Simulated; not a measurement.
Relaxation of a periodic cell of 15 atoms, Zr₄SiSe₈Cl₂ (surface 1T-ZrSe2 monolayer, adsorbate SiCl2), to a largest force component of 0.08 eV/Å in at most 25 steps.

All numbers below come from DFT PBEsol, scalar-relativistic, plane waves, PAW. Settings: PAW set soft_1, cutoff 420 eV, k mesh 2x2x1, fermi-dirac smearing 0.05 eV, no spin polarisation.

```xyz
15
Lattice="7.6000 0.0000 0.0000 -3.8000 6.5818 0.0000 0.0000 0.0000 13.9000" Properties=species:S:1:pos:R:3:forces:R:3
Zr 0.000 0.000 2.450 0.25 0.56 -0.65
Se 1.900 1.097 3.900 0.12 0.10 1.41
Se 0.000 2.194 1.000 -0.15 -0.10 -0.90
Zr -1.900 3.291 2.450 0.58 0.01 -0.57
Se 0.000 4.388 3.900 0.01 0.01 1.24
Se -1.900 5.485 1.000 -0.17 -0.16 -0.78
Zr 3.800 0.000 2.450 0.04 0.03 -0.27
Se 5.700 1.097 3.900 0.28 -0.88 0.36
Se 3.800 2.194 1.000 -0.02 0.00 -1.02
Zr 1.900 3.291 2.450 -0.20 -0.07 -0.48
Se 3.800 4.388 3.900 -1.39 0.52 0.16
Se 1.900 5.485 1.000 0.02 -0.03 -0.96
Si 4.697 2.863 5.480 0.73 0.00 0.58
Cl 4.761 1.201 6.728 -0.48 0.11 0.91
Cl 4.632 4.526 6.728 0.37 -0.10 0.96
```

Where does it end, and by what steps?

The forces met the threshold. Limits of this set-up: coarse k mesh, slab without dipole correction, no dispersion correction for a molecule that may bind weakly, PAW files made for another functional. After 9 steps the energy has fallen by 2.380 eV; Cl15 moved furthest, 1.19 Å.

```csv
step,energy less start (eV),largest force component (eV/Å),accepted
0,0.0000,1.412,yes
1,-0.9796,0.651,yes
2,-1.2758,0.487,yes
3,-1.5840,0.954,yes
4,-1.9160,0.957,yes
5,-2.1122,0.790,yes
6,-2.2605,0.542,yes
7,-2.3588,0.229,yes
8,-2.3763,0.109,yes
9,-2.3804,0.035,yes
```

```xyz
15
Lattice="7.6000 0.0000 0.0000 -3.8000 6.5818 0.0000 0.0000 0.0000 13.9000" Properties=species:S:1:pos:R:3
Zr -0.048 -0.086 2.305
Se 1.832 0.935 3.935
Se -0.198 2.109 0.916
Zr -1.954 3.125 2.816
Se 0.100 4.321 4.007
Se -1.972 5.191 0.957
Zr 3.674 -0.137 2.332
Se 5.643 0.744 4.001
Se 3.847 2.102 0.961
Zr 1.789 3.073 2.307
Se 3.464 4.371 4.062
Se 1.865 5.305 0.838
Si 5.149 3.402 5.458
Cl 4.142 2.126 6.724
Cl 5.755 4.917 6.718
```

Time of the run: 2.3 min on 2 threads of Arm Neoverse N1, on a shared host, peak memory 1.3 GiB.
